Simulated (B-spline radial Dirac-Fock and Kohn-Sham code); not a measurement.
Relativistic shifts of the levels of Lr¹⁸⁺

System: the Lr¹⁸⁺ ion, [Xe] 4f14 5d10 5f5 6s2.

Both columns are ΔSCF binding energies of the configuration average from a radial finite-basis atomic code: non-relativistic Hartree-Fock with a point nucleus, and Dirac-Fock with a finite nucleus and the Coulomb interaction alone, averaged over the two j levels with weights 2j+1.

```tsv
shell	Hartree-Fock (eV)	Dirac-Fock (eV)	shift (eV)	shift (%)
1s	128093.6	154474.0	+26380.37	+20.59
2s	23216.4	30669.4	+7452.95	+32.10
2p	22530.7	25132.1	+2601.40	+11.55
3s	6429.7	8384.6	+1954.87	+30.40
3p	6087.1	6844.6	+757.51	+12.44
3d	5454.0	5423.2	-30.76	-0.56
4s	2041.5	2602.5	+561.08	+27.48
4p	1875.5	2087.2	+211.72	+11.29
4d	1567.4	1556.3	-11.04	-0.70
4f	1135.0	1073.9	-61.08	-5.38
5s	757.2	915.1	+157.93	+20.86
5p	683.6	739.2	+55.60	+8.13
5d	550.6	545.1	-5.47	-0.99
5f	389.9	375.3	-14.63	-3.75
6s	350.6	401.5	+50.86	+14.51
```

Relativity binds 1s, 2s, 2p, 3s, 3p, 4s, 4p, 5s, 5p, 6s more strongly, among those listed most of all 2s in relative terms, and 3d, 4d, 4f, 5d, 5f more weakly, because the contracted s and p shells screen the nucleus better.

Values without a named source are computed, but for edge energies of neutral atoms, which are taken from tables.
